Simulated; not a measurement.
Level of theory: B3LYP-D3(BJ)/def2-SVP // PBE-D3(BJ)/def2-SVP. All species are isolated molecules in the gas phase. B3LYP has the VWN-RPA correlation part, as in Gaussian.

Reference species: Cu phthalocyanine (neutral, multiplicity 2).

```yaml
charge on the central atom (Mulliken): 0.57 e
dipole_moment: 0.00 D
coordination_number: 4
mean_distance_from_the_central_atom_to_its_bonded_neighbours: 1.977 Å
```

After one change: the charge on the central atom (Mulliken) goes up by 0.13 e; the dipole moment stays essentially unchanged; the coordination number is nearly the same; the mean distance from the central atom to its bonded neighbours falls by 0.050 Å.

Name the change that produced these shifts. The new species is one of these.
A) hexadecafluoro Cu phthalocyanine
B) Co phthalocyanine, multiplicity 2
C) vanadyl phthalocyanine

B, Co phthalocyanine, multiplicity 2
